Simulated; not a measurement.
Relaxation path of C3H6Ge (intended: SMILES C#C[CH2][GeH3]) (every atom displaced at random, sigma 0.45 A). Calculation: PBE0/def2-TZVP, restricted.

```xyz
10

C      1.9901     0.4653     0.3888
C      1.1760    -0.5545    -0.4890
C      0.1956     0.0608     0.9364
Ge    -1.5257     0.8954    -0.3197
H      3.1084     1.2122    -0.4079
H      0.5571    -1.4826     1.1634
H     -0.3873    -2.2454    -0.5064
H     -2.4084    -0.7519    -0.0195
H     -1.0583     0.9142    -1.5989
H     -1.6475     1.4866     0.8528
```
Charge 0, spin multiplicity 1.

Energy above the end point at the optimiser's evaluations (trial steps that it rejected included):

(evaluation, kcal/mol): (1, 397.09); (3, 199.72); (5, 99.20); (8, 16.62); (10, 3.57); (12, 1.52); (14, 0.09); (16, 0.03); (18, 0.01); (21, 0.00); (23, 0.00); (25, 0.00)

Distances along the way (Å):

| evaluation | C3–H7 | C1–C3 | C2–H7 |
|---|---|---|---|
| 1 | 2.78 | 1.92 | 2.30 |
| 5 | 2.30 | 1.62 | 1.59 |
| 10 | 2.41 | 1.49 | 1.09 |
| 15 | 2.45 | 1.50 | 1.07 |
| 20 | 2.47 | 1.51 | 1.08 |
| 25 | 2.47 | 1.51 | 1.08 |

Outcome: it rearranges, SMILES [GeH3][CH]1C=C1; minimum (Cs). The multiplicity was held at 1; other spin states were not compared, and one may lie lower. Another start of this set ends 20.5 kcal/mol lower at this level (the intended structure, SMILES C#C[CH2][GeH3]; Cs).
